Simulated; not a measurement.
Cl2H3SbSi (`[SiH3][Sb]([Cl])[Cl]`). The species carries charge 0 and has multiplicity 1. Sb takes the def2 core potential.

| atom | x (Å) | y (Å) | z (Å) |
| --- | --- | --- | --- |
| Si1 | -0.897 | 0.080 | 0.495 |
| Sb2 | 1.207 | 0.991 | -0.724 |
| Cl3 | 0.891 | -0.498 | -2.522 |
| Cl4 | 2.633 | -0.332 | 0.604 |
| H5 | -2.106 | 0.518 | -0.250 |
| H6 | -0.931 | 0.640 | 1.872 |
| H7 | -0.797 | -1.399 | 0.525 |

Question: What are the harmonic wavenumbers in cm⁻¹ at PBE0-D4/def2-TZVP (finite differences of forces, unscaled)? (An estimate is asked.)

Answer: the program gave: 79, 101, 115, 126, 300, 352, 365, 478, 482, 838, 925, 930, 2217, 2236, 2257.

Question: Is this a minimum?

Answer: Yes, all 15 modes are real.

Question: Give the ideal-gas thermochemistry at 298.15 K and 1 bar (rigid rotor, harmonic oscillator; point group Cs, symmetry number 1).

Answer: Zero-point energy 70.6 kJ/mol; H(298) − E = 92.8 kJ/mol; entropy 377.8 J/(mol·K), of which translation 176.3, rotation 121.7, vibration 79.7; G(298) − E = -19.9 kJ/mol. Modes under 100 cm⁻¹ are hindered rotations or soft bends, so the harmonic entropy is rough.

Question: And at 400, 500, 600, 800 and 1000 K?

Answer: 
```
T (K)  H − E (kJ/mol)  S (J/mol/K)  G − E (kJ/mol)
  400           103.8        409.5           -60.0
  500           115.4        435.5          -102.3
  600           127.7        457.9          -147.0
  800           153.7        495.2          -242.5
 1000           181.1        525.8          -344.7
```

Wall-clock times of runs on this molecule (7 atoms): PBE0-D4/def2-TZVP relaxation, 76 s; PBE0-D4/def2-TZVP vibrational analysis, 7 min. They ran on 2 threads (processor not recorded). The program was a development build.
